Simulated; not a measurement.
Consider the formal exchange of groups at the Al–O bond: `C[SiH2][AlH][OH]` + CH₃OH → `C[SiH2][AlH][CH2]O` + H₂O.

Computed with an electronic-structure code on PBE0-D4/def2-TZVP structures; ΔE is electronic, products minus reactants. CCSD(T)/CBS is the MP2 limit (def2-TZVPP, def2-QZVPP) plus CCSD(T) − MP2 in def2-TZVPP, frozen cores. This one scheme is used for every species. DFT in def2-TZVPP. B3LYP here is the variant with VWN-RPA as its local correlation; programs differ in this. One conformer a species, not always the lowest.

```tsv
level	ΔE (kcal/mol)	difference from CCSD(T)/CBS
PBE-D4	35.9	-1.8
ωB97M-V	37.7	0.0
B2PLYP	40.0	2.3
PBE	36.8	-0.9
r2SCAN	39.1	1.4
PBE0	37.3	-0.4
B3LYP	39.9	2.2
CCSD(T)/def2-TZVPP	38.4	0.7
HF/CBS(def2)	42.4	4.7
MP2/CBS(def2)	38.6	0.9
CCSD(T)/CBS	37.7	0
```

Largest T1 diagnostic among the species: 0.012.

In def2-TZVPP, CCSD(T) changes the Hartree–Fock value by −3.9 kcal/mol (the triples alone add −0.5 kcal/mol) and MP2 changes it by −3.1 kcal/mol. The D4 term adds −1.4 kcal/mol with B3LYP and −0.9 kcal/mol with PBE0; it sums over pairs of atoms, weighted by their polarisabilities, and B3LYP, whose exchange is more repulsive, gets the larger term.

CCSD(T)/CBS has its own doubt, a few kJ/mol and more with outer-core shells, so smaller differences from it don't rank the levels.

Wall times of runs on species here (3 to 14 atoms): PBE-D4/def2-TZVPP single point (4 runs), 0.25 to 3.4 s each; CCSD(T)/def2-TZVPP single point (4 runs), 0.3 s to 15 min each. They ran on 2 to 4 threads of Arm Neoverse V1 or Intel Xeon Platinum 8488C (where recorded). Some hosts were shared, so the times are rough. The program was a development build.
